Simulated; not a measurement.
def2 core potentials replace the inner electrons of Bi.

Z-matrix (Å, degrees):
```
O
Bi 1 2.1807
Bi 1 2.1810 2 115.63
Bi 1 2.1812 2 115.70 3 139.72
O 4 2.2524 1 94.35 2 -71.50
Bi 5 2.2254 4 116.89 1 74.14
O 6 2.2262 5 90.26 4 -69.54
Bi 7 2.2244 6 112.77 5 -76.77
O 8 2.2271 7 90.20 6 76.75
Bi 9 2.2248 8 112.74 7 -76.69
O 4 2.2782 1 77.45 2 -0.02
H 11 1.0080 4 106.27 1 83.99
O 12 1.6894 11 144.54 4 -65.63
C 13 1.2755 12 108.48 11 80.52
O 14 1.2777 13 124.93 12 -9.06
C 14 1.5150 13 117.36 12 173.36
H 16 1.1053 14 111.98 13 -160.80
H 16 1.1060 17 111.07 14 -124.01
H 16 1.1106 17 109.50 18 -118.41
O 2 2.2787 1 77.42 3 -0.08
H 20 1.0082 2 106.26 1 84.17
O 21 1.6877 20 144.61 2 -65.71
C 22 1.2753 21 108.47 20 80.49
O 23 1.2778 22 124.95 21 -9.13
C 23 1.5150 22 117.35 21 173.29
H 25 1.1051 23 111.98 22 -161.16
H 25 1.1059 26 111.05 23 -123.99
H 25 1.1104 26 109.54 27 -118.42
O 3 2.2788 1 77.38 2 139.74
H 29 1.0085 3 106.19 1 84.17
O 30 1.6851 29 144.73 3 -65.80
C 31 1.2754 30 108.56 29 80.38
O 32 1.2778 31 124.94 30 -8.87
C 32 1.5150 31 117.31 30 173.57
H 34 1.1050 32 112.02 31 -161.79
H 34 1.1059 35 111.03 32 -123.98
H 34 1.1103 35 109.57 36 -118.40
O 10 2.3740 9 72.10 8 5.64
H 38 0.9800 10 115.40 9 -132.01
O 10 2.4281 9 82.28 8 -71.04
C 40 1.2743 10 133.01 9 26.63
O 41 1.2716 40 126.88 10 14.32
C 41 1.5224 42 117.16 40 -179.52
H 43 1.1043 41 111.21 42 3.23
H 43 1.1079 44 110.30 41 -121.68
H 43 1.1087 44 109.86 45 -117.40
O 8 2.4289 7 82.29 6 -71.05
C 47 1.2741 8 133.03 7 27.11
O 48 1.2718 47 126.88 8 13.34
C 48 1.5225 49 116.98 47 -178.05
H 50 1.1046 48 111.07 49 -15.02
H 50 1.1067 51 110.90 48 122.73
H 50 1.1094 51 108.93 52 117.53
O 6 2.4301 5 82.20 10 -71.15
C 54 1.2740 6 132.85 5 26.14
O 55 1.2720 54 126.87 6 15.46
C 55 1.5221 56 116.90 54 179.36
H 57 1.1048 55 110.98 56 18.97
H 57 1.1063 58 111.02 55 -123.06
H 57 1.1099 58 108.62 59 -117.71
```
Charge 0, spin multiplicity 1.

Question: Predict the HOMO, total energy, dipole moment, LUMO and vertical ionisation energy (Delta-SCF) from PBE0-D3(BJ)/def2-SVP // PBE-D3(BJ)/def2-SVP run with an electronic-structure code.

Answer: 
HOMO: -7.37 eV
total energy: -3259.9122 Ha
dipole moment: 0.99 D
LUMO: -1.73 eV
vertical ionisation energy (Delta-SCF): 8.42 eV
